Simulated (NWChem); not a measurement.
|  | SMILES | formula | geometry optimised at |
|---|---|---|---|
| A | C[S][Mg][NH2] | CH5MgNS | PBE0/def2-SVP |
| B | C[S][Mg][SH] | CH4MgS2 | PBE0/def2-SVP |
| C | C[S][Cd][NH2] | CH5CdNS | PBE0/def2-SVP |
| D | C[S][Be][SH] | CH4BeS2 | PBE0/def2-SVP |

Question: Rank by static isotropic polarisability, lowest first, as NWChem gives it at CAM-B3LYP/def2-SVPD; def2 core potentials past Kr. Flexible species stand in one conformer each, which need not be the lowest.

Answer: A (69.0 bohr³), D (71.8 bohr³), C (75.8 bohr³), B (84.0 bohr³)
